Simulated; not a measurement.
Rf X, 95 electrons, occupied as [Rn] 5f9.

Method: scalar-relativistic Kohn-Sham, LDA (Slater exchange, VWN5 correlation), spin-polarised, spherical densities, finite nucleus; open shells are filled with parallel spins first (spin-orbit coupling, left out, can overturn this in heavy ions); Fermi nuclear charge, rms radius 5.95 fm (estimated from 0.836 A^(1/3) + 0.57 fm); computed with a radial shooting solver on a logarithmic mesh with Libxc functionals.

Energy parts (hartree):
part                       energy
total                 -38420.2980
kinetic                48040.5071
electron-nucleus      -99366.6264
Hartree                13474.1153
exchange-correlation    -568.2939

Orbitals (lengths in bohr, moments of r in powers of bohr):
| orbital | occ. | eigenvalue (hartree) | <1/r> | <r> |
|---|---|---|---|---|
| 1s down | 1 | -5794.938 | 156.1 | 0.01125 |
| 1s up | 1 | -5794.937 | 156.1 | 0.01125 |
| 2s up | 1 | -1143.477 | 36.89 | 0.04715 |
| 2s down | 1 | -1143.474 | 36.89 | 0.04715 |
| 2p up | 3 | -902.7416 | 28.35 | 0.04578 |
| 2p down | 3 | -902.7388 | 28.35 | 0.04578 |
| 3s up | 1 | -304.0049 | 13.39 | 0.1222 |
| 3s down | 1 | -303.9658 | 13.39 | 0.1222 |
| 3p up | 3 | -238.9530 | 11.04 | 0.1295 |
| 3p down | 3 | -238.9114 | 11.04 | 0.1295 |
| 3d up | 5 | -192.9199 | 10.07 | 0.1187 |
| 3d down | 5 | -192.8855 | 10.07 | 0.1187 |
| 4s up | 1 | -87.03772 | 5.875 | 0.2616 |
| 4s down | 1 | -87.00912 | 5.875 | 0.2616 |
| 4p up | 3 | -65.89280 | 4.963 | 0.2877 |
| 4p down | 3 | -65.86609 | 4.963 | 0.2876 |
| 4d up | 5 | -48.36047 | 4.467 | 0.2969 |
| 4d down | 5 | -48.33086 | 4.468 | 0.2969 |
| 4f up | 7 | -31.10160 | 4.126 | 0.2848 |
| 4f down | 7 | -31.06096 | 4.127 | 0.2847 |
| 5s up | 1 | -25.02004 | 2.757 | 0.5235 |
| 5s down | 1 | -24.90783 | 2.762 | 0.5228 |
| 5p up | 3 | -18.08245 | 2.322 | 0.5954 |
| 5p down | 3 | -17.94888 | 2.327 | 0.5947 |
| 5d up | 5 | -11.86575 | 1.980 | 0.6752 |
| 5d down | 5 | -11.72271 | 1.982 | 0.6750 |
| 6s up | 1 | -7.90953 | 1.272 | 1.063 |
| 6s down | 1 | -7.80563 | 1.264 | 1.068 |
| 5f up | 7 | -6.03856 | 1.558 | 0.8291 |
| 6p up | 3 | -5.93177 | 1.046 | 1.258 |
| 5f down | 2 | -5.90187 | 1.552 | 0.8334 |
| 6p down | 3 | -5.85835 | 1.036 | 1.266 |

The highest occupied level is 6p down at -159.41 eV. Spin moment in Bohr magnetons: 5. The spin density at the nucleus is -31.6 e/bohr^3 (1s 0.0, 2s -10.3, 3s -41.4, 4s 28.1, 5s -116.8, 6s 108.8). Summed over all electrons, <r^2> = 31.84 bohr^2, which gives a Langevin (diamagnetic) susceptibility term of -25.2 x 10^-6 cm^3/mol. The density falls to 0.001 e/bohr^3 at r = 2.60 bohr. The electron density at the nucleus is 1.942e+07 e/bohr^3 (large components only). For comparison, the ionisation energy in NIST's Atomic Spectra Database is 169 eV (theoretical). In exact Kohn-Sham theory the highest level is minus the ionisation energy, but local and semilocal functionals leave it too shallow, through self-interaction and a potential that decays too fast; potentials with the right tail come closer.

The run behind this needed 0.34 s on one thread (processor not recorded).
